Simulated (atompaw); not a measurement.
# terbium: PAW (atompaw) pseudisation with PBE, scalar-relativistic reference atom.

The input file (atompaw 4.2.0.5):

```
Tb 65
GGA-PBE scalarrelativistic loggrid 2001 logderivrange -6 5 276
6 6 5 4 0 0
6 0 1
6 1 1
5 2 0
4 3 9
0 0 0
c
c
c
c
v
v
c
c
c
v
v
c
c
v
v
3
2.85 2.40 1.95 1.95
n
n
y
1.35
n
y
1.45
n
custom polynom2 7 10 vanderbiltortho sinc
4 0 ultrasoft
2.05
1.75
2.55
2.85
2.85
2.85
0.75
0.75
PWSCFOUT
UPFDX 0.0125d0 UPFXMIN -7.d0 UPFZMESH 65.d0
END
```

Command:

```bash
atompaw < Tb.input > Tb.log
```

Resulting log (summary file):

```
[... start of the log left out ...]
         rc =    2.8533053461695808
        irc =         1509
   rc_shape =    2.4086959723209618
    rc_vloc =    1.9523562093398583
    rc_core =    1.9523562093398583
   Vloc: Non norm-conserving form with l= 4;e=   0.0000E+00
   Projector type: improved polynomial pseudization + Vanderbilt ortho.
   Sinc^2 compensation charge shape zeroed at   2.4087E+00

 Number of basis functions     8
 No.   n  nodes  l      Energy         Cp coeff         Occ
  1    5    4    0   -0.3596081E+01  0.2651426E+02  0.2000000E+01
  2    6    5    0   -0.3295509E+00  0.1620292E+03  0.1000000E+01
  3    5    3    1   -0.1929914E+01  0.6927339E+01  0.6000000E+01
  4    6    4    1   -0.1315010E+00 -0.3648086E+02  0.1000000E+01
  5    5    2    2   -0.1704610E+00 -0.1031981E+00  0.0000000E+00
  6  999    3    2    0.1350000E+01 -0.6407791E+00  0.0000000E+00
  7    4    0    3   -0.3250874E+00 -0.4176738E+01  0.9000000E+01
  8  999    1    3    0.1450000E+01 -0.1962113E+02  0.0000000E+00

 Eigenvalues of overlap operator (in the basis of projectors):
    1       -5.30312795E+03
    2        9.54054290E-04
    3        1.20073114E-01
    4        2.14398330E+00
    5        3.53438570E+00
    6        1.66632821E+02
    7        5.25450427E+02
    8        4.76105378E+05

The overlap operator has at least one negative eigenvalue!
It might be not positive definite...
Program is stopping.
This probably means that your projectors are too similar
or that your PAW basis is incomplete.
Advice: try to change your input parameters (f.i. : reference energies).
```

The run stopped because the overlap operator built from these waves and projectors is not positive definite.

The run took about 1.8 min on one core of a shared server CPU.
